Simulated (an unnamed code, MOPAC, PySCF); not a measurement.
Complex: NH3 (SMILES N) (first 4 atoms) with CHF3 (SMILES FC(F)F); geometry from B3LYP-D3(BJ)/def2-TZVP, rigid monomers moved along the line of their centres of mass till N1···H9 is 2.60 Å.
(charge 0, multiplicity 1):
```xyz
9

N     -0.0733    -0.1000     0.0294
H      0.7195    -0.6063    -0.3493
H     -0.9114    -0.5810    -0.2784
H     -0.0779     0.8174    -0.4029
F      1.2990     0.4996     4.1292
C      0.0759     0.1223     3.7133
F     -0.8138     1.0191     4.1775
F     -0.2037    -1.0676     4.2766
H      0.0352     0.0586     2.6238
```

Counterpoise-corrected where a basis set is named; no monomer relaxation. Rows marked so take none.

Correlated levels freeze the cores. CBS(a, b) extrapolates the correlation energy as X⁻³ and adds the Hartree–Fock energy of set b. Rows in 3-21G, 6-31G* carry no dispersion term and start afresh at each structure (6-31G* with six Cartesian d functions). MP2/6-31G* freezes PySCF's default core. The state that AM1, PM3, PM6 reach isn't checked.

Codes used: unnamed code (Gaussian orbitals); MOPAC for AM1, PM3, PM6 (differences of heats of formation); PySCF for 3-21G rows, 6-31G* rows, the dispersion terms.

Other levels give for the interaction energy: PBE/def2-TZVPPD -3.70; B3LYP/def2-TZVPPD -3.48; B3LYP-D3(BJ)/def2-TZVPPD -4.08; wB97M-V/def2-TZVPPD -4.00; MP2/CBS(aug-cc-pVDZ, aug-cc-pVTZ) + ΔCCSD(T)/aug-cc-pVDZ -4.01 kcal/mol.

### Question
What do these common cheap choices give for the same quantity: AM1, PM3, PM6, BP86/6-31G* (no counterpoise), B3LYP/3-21G (no counterpoise), B3LYP/6-31G*, B3LYP/6-31G* (no counterpoise), MP2/6-31G* (no counterpoise)?

### Answer
AM1 -2.42; PM3 -1.98; PM6 -3.49; BP86/6-31G* (no counterpoise) -4.23; B3LYP/3-21G (no counterpoise) -8.12; B3LYP/6-31G* -3.95; B3LYP/6-31G* (no counterpoise) -4.71; MP2/6-31G* (no counterpoise) -5.15 kcal/mol. They span -8.12 to -1.98 kcal/mol.

The unnamed code is a first-principles code.
